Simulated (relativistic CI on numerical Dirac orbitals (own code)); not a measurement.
Computed by Dirac-Coulomb-Breit CI, orbitals from a KLI potential per configuration, QED by a radiative potential, unscaled Slater integrals (own radial code, finite nucleus).

Configuration list (outside the closed core 1s2): 2s²2p³, 2s2p⁴, 2p⁵, 2s²2p²3s, 2s²2p²3p, 2p⁴3s, 2s²2p²3d, 2p⁴3p, 2p⁴3d, 2s2p³3s, 2s2p³3p, 2s2p³3d, 2s²2p²4s, 2s²2p²4p, 2s²2p²4d, 2s²2p²4f, 2s²2p3s², 2s²2p3s3p, 2s²2p3s3d, 2s²2p²5s, 2s²2p3p², 2s²2p²5p, 2s²2p²5d, 2s²2p²5f, 2s²2p²5g, 2s²2p3p3d, 2s2p³4s, 2s2p²3s², 2s²2p3d², 2s2p³4p, 2s2p³4d, 2s2p³4f, 2s2p²3s3p, 2s2p²3s3d, 2s2p²3p², 2s2p²3p3d. Levels of other configurations are missing.

At this charge energies of transitions that change n are usually good to better than 1 %, and those within a shell (Δn = 0) to a few per cent.

Outline of the computed level scheme of Cf XCII. Lowest level of each configuration: 2s²2p³ ²P°3/2 at 0.0 eV; 2s2p⁴ ⁴P5/2 at 5987.3 eV; 2p⁵ ²P°3/2 at 12245.0 eV; 2s²2p²3s ⁴P1/2 at 15153.1 eV; 2s²2p²3p ²P°1/2 at 15322.7 eV; 2s²2p²3d ²D3/2 at 17061.7 eV; 2s2p³3s ⁴P°5/2 at 21119.7 eV; 2s2p³3p ²D5/2 at 21301.0 eV; 2s²2p²4s ⁴P1/2 at 22167.0 eV.

Some strong electric-dipole decays among the lowest 44 levels: 2s²2p²3d ²D5/2 → 2s²2p³ ²P°3/2 (4.8e+15 s⁻¹); 2s2p³3p ²P1/2 → 2s²2p³ ²P°3/2 (1.9e+15 s⁻¹); 2s2p³3p ²D5/2 → 2s²2p³ ²P°3/2 (1.9e+15 s⁻¹); 2s2p³3p ²D3/2 → 2s²2p³ ²P°3/2 (1.2e+15 s⁻¹); 2s²2p²3s ⁴P1/2 → 2s²2p³ ²P°3/2 (1.0e+15 s⁻¹); 2s²2p²3s ²P1/2 → 2s²2p³ ⁴S°3/2 (8.7e+14 s⁻¹); 2s²2p²3d ²D3/2 → 2s²2p³ ²P°3/2 (8.2e+14 s⁻¹); 2s2p³3s ²P°3/2 → 2s2p⁴ ⁴P5/2 (7.9e+14 s⁻¹).

LS names give the leading component of a level, which can be under half, so a name can repeat, a term be missing and a line seem to break the LS rules.

Time and hardware: the run behind this needed 4.5 s of wall time on one thread (processor not recorded).
